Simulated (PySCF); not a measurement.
**Telling isomers of C$_{4}$HF$_{5}$ apart by NMR**

Equivalent nuclei averaged, relativity neglected, single conformer, no solvent. NMR shieldings at PBE0/pcSseg-1/GIAO; B3LYP/pcJ-1 coupling constants (spin–dipole term left out of most H,H and C,H couplings); geometry from GFN2-xTB; PySCF 2.14.

δ = σ(ref) − σ, references computed at the same level: 1H and 13C vs TMS. Multiplet labels drop J under 1 Hz and among equivalent protons, and merge close values. Unscaled 3J(H,H) run several per cent high. Splittings of carbon signals by F and P are missing where no couplings were computed. Where no couplings were computed, multiplicities follow the n + 1 count of equivalent neighbours, and m marks all less simple cases (inequivalent or close neighbours, rings, F or P nearby). One-bond C–F couplings are unscaled and too large by tens of Hz. Shifts are as computed. Against solution values, carbons near 30 ppm lie about +3 ppm off and those near 130 ppm about +5 ppm. Of 1211 compounds with measured shifts, 218 miss one by over three times the rms of a fit or turn the order of signals round; such compounds aren't used in these exercises.

(1) Tabulate the signals of `C#CC(F)(F)C(F)(F)F`, `F/C=C(\F)C(F)=C(F)F` and their relative energies.

(2) What is the quickest way to tell C#CC(F)(F)C(F)(F)F from F/C=C(\F)C(F)=C(F)F?

## Answers

(1) 
```json
{"SMILES": "C#CC(F)(F)C(F)(F)F", "carbon types": "3×C 1×CH", "δC": "128.4, 111.7, 89.6, 76.3", "δH": "2.47 (t, 1H)", "E rel. (kcal/mol)": "0.0"}
{"SMILES": "F/C=C(\\F)C(F)=C(F)F", "carbon types": "3×C 1×CH", "δC": "166.1, 148.3, 145.0, 131.9", "δH": "7.04 (m, 1H)", "E rel. (kcal/mol)": "7.3"}
```

Energies are electronic energies at PBE0/pcSseg-1 on these geometries, without zero-point or thermal terms, each for the one conformer computed, which needn't be the lowest.

(2) Both give the same number of carbon signals, with the same numbers of each carbon type, so the positions decide. The first has an alkyne carbon (C) at 76.3 ppm, the second an alkene CH at 145.0 ppm. Their most deshielded carbons lie at 128.4 and 166.1 ppm. In the proton spectra the most deshielded non-exchanging signals are 2.47 (t, J = 6.0 Hz, 1H) and 7.04 (m, 1H).

Wall time of the runs with 10 atoms in the input: PBE0/pcSseg-1 NMR shielding (2 runs), 14 to 39 s each; B3LYP/pcJ-1 indirect spin-spin coupling, 52 s. They ran on one thread of Intel Xeon at 2.7 GHz (where recorded). This isn't a like-for-like benchmark. Some hosts were shared, so the times are rough.
